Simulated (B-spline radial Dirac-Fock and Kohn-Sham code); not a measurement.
Level of theory: Dirac-Fock (average of configuration) total-energy differences with a finite nucleus, the Breit interaction including its frequency dependence, and self-energy and vacuum-polarisation corrections; a B-spline atomic structure program. Free atoms and ions in their tabulated ground configurations, energies from the vacuum level.

Q: Order these levels by binding energy, lowest first.
A. Hg³⁺ 3p1/2
B. Xe⁷⁺ 2p1/2
C. Pa⁷⁺ 3s
D. Po²⁺ 3p1/2
E. Pu⁵⁺ 3d3/2
F. Bk 3s

A: A (3328.2 eV), D (3877.1 eV), E (4045.1 eV), B (5207.1 eV), C (5470.3 eV), F (6557.8 eV).

Values without a named source are computed, but for edge energies of neutral atoms, which are taken from tables.
